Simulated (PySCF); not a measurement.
Isomers of CH3BN2. Isolated molecules, 0 K electronic values unless said otherwise. One relaxed conformer stands for each flexible species; it need not be the lowest. Strings in code marks are SMILES. All members: neutral, multiplicity 1. Level: r2SCAN-D4/def2-TZVP (PySCF). Delta-SCF ions had no search for a lower state.  The removal energy is E(N − 1 electrons) − E(N electrons) at the parent's geometry; ε(HOMO) is measured against the vacuum level.

```
species                               −ε(HOMO) (eV)  vertical ionisation energy (Delta-SCF) (eV)
------------------------------------  -------------  -------------------------------------------
`N=C=BN` (C–B–N–H torsion 0°)                  4.23                                         7.30
`[H]/N=B/N=C` (C–N–B–N torsion 180°)           6.28                                     withheld
`[H]/N=C\B=N` (N–B–C–N torsion 0°)             6.77                                        10.13
`[H]/N=C\N=B` (B–N–C–N torsion 179°)           6.81                                        10.16
`BN=C=N` (H–B–N–C torsion 1°)                  6.95                                        10.02
`BNC#N` (H–B–N–C torsion 0°)                   7.65                                        11.01
`N#CBN` (C–B–N–H torsion 180°)                 8.12                                        11.29
```

Q: Fit vertical ionisation energy (Delta-SCF) = a + b·x to the 6 complete rows by least squares, with x = −ε(HOMO) in eV. Give a, b and the rms residual, and predict the withheld value.

A: Means of the 6 rows: x̄ = 6.755, ȳ = 9.985 eV. Σ(x − x̄)² = 9.0811 and Σ(x − x̄)(y − ȳ) = 9.4969, so b = 1.046 and a = ȳ − b·x̄ = 2.919 eV. The rms residual is 0.118 eV. At x = 6.28 the line gives 9.49 eV. The run for `[H]/N=B/N=C` (C–N–B–N torsion 180°) gave 9.37 eV, so the line is off by 0.12 eV, within twice the rms residual.

Codes: PySCF.
